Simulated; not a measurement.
`CO[SiH2]O[SiH3]` → CH₃OH + `[SiH]O[SiH3]` at 500 K and 1 bar (silylene formation by 1,1-elimination).

Gas-phase electronic energies from the program, PBE0-D4/def2-TZVP geometries. CBS: MP2 limit from def2 TZ/QZ plus the TZ coupled-cluster correction, frozen cores. This one scheme is used for every species. One conformer a species, not always the lowest.

| species | CCSD(T)/CBS energy (Eh) | H − E (kJ/mol) | S (J/(mol·K)) |
| --- | --- | --- | --- |
| `CO[SiH2]O[SiH3]` | -771.48835 | 291.9 | 473.1 |
| CH₃OH | -115.61712 | 157.0 | 265.4 |
| `[SiH]O[SiH3]` | -655.75389 | 130.1 | 352.5 |

H − E and S are ideal-gas, rigid-rotor, harmonic terms from PBE0-D4/def2-TZVP, for one conformer and one mirror image of each species. 1 Eh = 2625.50 kJ/mol, R = 8.31446 J/(mol·K).

Problem. By hand: ΔE, ΔH, ΔS and ΔG.

Solution. ΔE = (-115.61712) + (-655.75389) − (-771.48835) = 0.11734 Eh = 308.1 kJ/mol. Δ(H − E) = 157.0 + 130.1 − 291.9 = -4.8, so ΔH = 303.3 kJ/mol. ΔS = 265.4 + 352.5 − 473.1 = 144.8 J/(mol·K). ΔG = 303.3 − 500 × (144.8)/1000 = 230.9 kJ/mol.

Problem. By hand: the equilibrium constant, and the temperature at which ΔG would vanish if ΔH and ΔS stayed fixed.

Solution. log₁₀ K = −ΔG/(RT ln 10) = -24.1. ΔG = 0 at ΔH/ΔS = 2095 K.

The number of gas molecules changes by +1, which sets the sign of ΔS. A doubt of 5 kJ/mol in ΔE shifts log₁₀ K by 0.5 here. Other conformers and mirror images would add mixing entropy, several J/(mol·K) or more a flexible species. Modes under 60 cm⁻¹, often nearly free rotors, make the harmonic entropy too high. These are equilibria of isolated gas molecules and say nothing of rates. Largest T1 diagnostic: 0.014 (customary marks: 0.02 for closed shells, 0.045 for open ones).

Wall times of runs on species here (6 to 13 atoms): PBE0-D4/def2-TZVP relaxation (3 runs), 6 s to 2.4 min each; PBE0-D4/def2-TZVP vibrational analysis (3 runs), 29 s to 3.3 min each. They ran on 2 to 4 threads of Arm Neoverse V1 (where recorded). Some hosts were shared, so the times are rough. The program was a development build.
